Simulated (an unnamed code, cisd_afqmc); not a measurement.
System: SiH$_{2}$F, charge 1, singlet. SiH2F+ (SMILES F[SiH2+]).
wB97X-D3(BJ)/def2-SVP geometry:
```
Si
F 1 1.5698
H 1 1.4685 2 115.62
H 1 1.4685 3 128.77 2 179.79
```
Charge +1, spin multiplicity 1.

Total energies in cc-pV(D+d)Z, 12 correlated electrons, 6 frozen orbitals. Radicals and triplets start from unrestricted determinants; spin-orbit coupling is neglected. Cores are frozen in correlated methods. No relativity. AFQMC/CISD: phaseless, guided by CISD from CCSD amplitudes; bars are statistical, one sigma. Outlying blocks are dropped, and bars are widened where a walk drifts. Over all cases where full CI ran beside it in this data, AFQMC minus full CI had a median of +0.1 mEh and passed +0.4 mEh in a tenth of the cases.

| method | program | energy (Eh) | minus AFQMC/CISD (mEh) |
|---|---|---|---|
| HF | unnamed code | -389.26221 | 294.4 ± 0.2 |
| MP2 | unnamed code | -389.53286 | 23.7 ± 0.2 |
| CCSD | unnamed code | -389.55011 | 6.5 ± 0.2 |
| CCSD(T) | unnamed code | -389.55544 | 1.2 ± 0.2 |
| AFQMC/CISD | cisd_afqmc | -389.5566 ± 0.0002 | 0.0 |

The unnamed code is a quantum-chemistry and plane-wave program.
